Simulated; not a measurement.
U X, 83 electrons, occupied as [Hg] 6p3 (the NIST ground configuration).

All-electron calculation, Dirac Kohn-Sham, PBE, spin-unpolarised, spherical densities, point nucleus; open shells fill j = l - 1/2 first. Program: a radial shooting solver on a logarithmic mesh with Libxc functionals.

Energy parts (eV):
part                       energy
total                  -763685.67
kinetic                 937483.37
electron-nucleus      -1962478.40
Hartree                 274210.99
exchange-correlation    -12901.63

Orbitals (lengths in bohr, moments of r in powers of bohr; r(max) is where P^2 peaks):
| orbital | occ. | eigenvalue (eV) | <r> | <r^2> | r(max) | <1/r> |
|---|---|---|---|---|---|---|
| 1s1/2 | 2 | -115961.5 | 0.01364 | 0.0002613 | 0.008110 | 123.1 |
| 2s1/2 | 2 | -21758.82 | 0.05649 | 0.003852 | 0.04851 | 31.09 |
| 2p1/2 | 2 | -20979.55 | 0.04576 | 0.002656 | 0.03464 | 30.97 |
| 2p3/2 | 4 | -17149.81 | 0.05600 | 0.003822 | 0.04358 | 22.79 |
| 3s1/2 | 2 | -5587.439 | 0.1471 | 0.02492 | 0.1369 | 11.30 |
| 3p1/2 | 2 | -5234.649 | 0.1382 | 0.02240 | 0.1268 | 11.19 |
| 3p3/2 | 4 | -4352.152 | 0.1566 | 0.02853 | 0.1446 | 9.030 |
| 3d3/2 | 4 | -3796.132 | 0.1351 | 0.02141 | 0.1112 | 8.933 |
| 3d5/2 | 6 | -3617.226 | 0.1405 | 0.02304 | 0.1159 | 8.498 |
| 4s1/2 | 2 | -1517.510 | 0.3198 | 0.1156 | 0.3048 | 4.843 |
| 4p1/2 | 2 | -1358.826 | 0.3182 | 0.1154 | 0.3009 | 4.727 |
| 4p3/2 | 4 | -1128.565 | 0.3547 | 0.1429 | 0.3353 | 3.985 |
| 4d3/2 | 4 | -876.6306 | 0.3514 | 0.1423 | 0.3231 | 3.805 |
| 4d5/2 | 6 | -834.2919 | 0.3624 | 0.1511 | 0.3330 | 3.652 |
| 4f5/2 | 6 | -503.4225 | 0.3515 | 0.1448 | 0.2833 | 3.386 |
| 4f7/2 | 8 | -492.3769 | 0.3569 | 0.1491 | 0.2876 | 3.328 |
| 5s1/2 | 2 | -432.9594 | 0.6649 | 0.4940 | 0.6331 | 2.155 |
| 5p1/2 | 2 | -371.1946 | 0.6910 | 0.5356 | 0.6514 | 2.044 |
| 5p3/2 | 4 | -315.9285 | 0.7668 | 0.6588 | 0.7221 | 1.774 |
| 5d3/2 | 4 | -224.8748 | 0.8490 | 0.8150 | 0.7777 | 1.567 |
| 5d5/2 | 6 | -216.4024 | 0.8738 | 0.8629 | 0.8002 | 1.513 |
| 6s1/2 | 2 | -157.7022 | 1.351 | 2.023 | 1.293 | 0.9993 |
| 6p1/2 | 2 | -136.7497 | 1.449 | 2.331 | 1.379 | 0.9241 |
| 6p3/2 | 1 | -123.4476 | 1.586 | 2.788 | 1.517 | 0.8287 |
| 5f5/2 | 0 | -117.5092 | 1.134 | 1.480 | 0.9743 | 1.131 |
| 5f7/2 | 0 | -116.1890 | 1.149 | 1.518 | 0.9878 | 1.115 |
| 7s1/2 | 0 | -80.6143 | 2.422 | 6.482 | 2.431 | 0.5521 |

The highest occupied level is 6p3/2 at -123.45 eV. For comparison, the ionisation energy in NIST's Atomic Spectra Database is 129 eV (theoretical). In exact Kohn-Sham theory the highest level is minus the ionisation energy; the functional's error, spin-orbit coupling or QED terms that a run lacks, the filling of open shells and the uncertainty of a tabulated value can all part the two. The density falls to 0.001 e/bohr^3 at r = 2.83 bohr.

Beside tabulated values, note that spin-unpolarised runs miss the spin-polarisation part of the exchange energy of open shells.

Run time: the calculation behind this took 0.26 s on one thread (processor not recorded).
